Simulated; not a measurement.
`C[AsH]C[SiH3]` + `C1[SiH2][AsH]1` → `[SiH3][As]1C[SiH2]1` + `C[AsH]C` at 500 K and 1 bar (ligand exchange at the Si–C bond).

Isolated molecules relaxed with PBE0-D4/def2-TZVP; ΔE leaves out vibrations. CCSD(T)/CBS is the MP2 limit (def2-TZVPP, def2-QZVPP) plus CCSD(T) − MP2 in def2-TZVPP, frozen cores. For As outer-core shells are correlated without core-valence functions, which leaves a few kJ/mol of doubt a bond. Scalar relativity is left out up to krypton. Each species was taken in one conformer, which may not be the lowest.

```csv
species,CCSD(T)/CBS energy (Eh),H − E (kJ/mol),S (J/(mol·K))
`C[AsH]C[SiH3]`,-2605.60300,307.1,443.5
`C1[SiH2][AsH]1`,-2565.12158,168.9,346.5
`[SiH3][As]1C[SiH2]1`,-2855.41741,231.2,425.2
`C[AsH]C`,-2315.32263,252.6,361.5
```

H − E and S are ideal-gas, rigid-rotor, harmonic terms from PBE0-D4/def2-TZVP, for one conformer and one mirror image of each species. 1 Eh = 2625.50 kJ/mol, R = 8.31446 J/(mol·K).

**Question.** By hand: ΔE, ΔH, ΔS and ΔG.

**Answer.** ΔE = (-2855.41741) + (-2315.32263) − (-2605.60300) − (-2565.12158) = -0.01546 Eh = -40.6 kJ/mol. Δ(H − E) = 231.2 + 252.6 − 307.1 − 168.9 = 7.8, so ΔH = -32.8 kJ/mol. ΔS = 425.2 + 361.5 − 443.5 − 346.5 = -3.3 J/(mol·K). ΔG = -32.8 − 500 × (-3.3)/1000 = -31.1 kJ/mol.

**Question.** By hand: the equilibrium constant, and the temperature at which ΔG would vanish if ΔH and ΔS stayed fixed.

**Answer.** log₁₀ K = −ΔG/(RT ln 10) = 3.2. ΔG = 0 at ΔH/ΔS = 9939 K, far beyond where these terms or the molecules hold.

The number of gas molecules stays the same, so ΔS is small and ΔH decides. A doubt of 5 kJ/mol in ΔE shifts log₁₀ K by 0.5 here. Other conformers and mirror images would add mixing entropy, several J/(mol·K) or more a flexible species. Modes under 60 cm⁻¹, often nearly free rotors, make the harmonic entropy too high. These are equilibria of isolated gas molecules and say nothing of rates. Largest T1 diagnostic: 0.012 (customary marks: 0.02 for closed shells, 0.045 for open ones).

Wall times of runs on species here (8 to 13 atoms): PBE0-D4/def2-TZVPP single point (4 runs), 2.9 to 6 s each; MP2/def2-QZVPP single point (4 runs), 17 to 35 s each; PBE0-D4/def2-TZVP relaxation (4 runs), 17 to 93 s each; CCSD(T)/def2-TZVPP single point (4 runs), 52 s to 4.1 min each; PBE0-D4/def2-TZVP vibrational analysis (4 runs), 96 s to 3.7 min each. They ran on 2 to 4 threads of Arm Neoverse V2 or virtual AMD Turin (where recorded). Some hosts were shared, so the times are rough. The program was a development build.
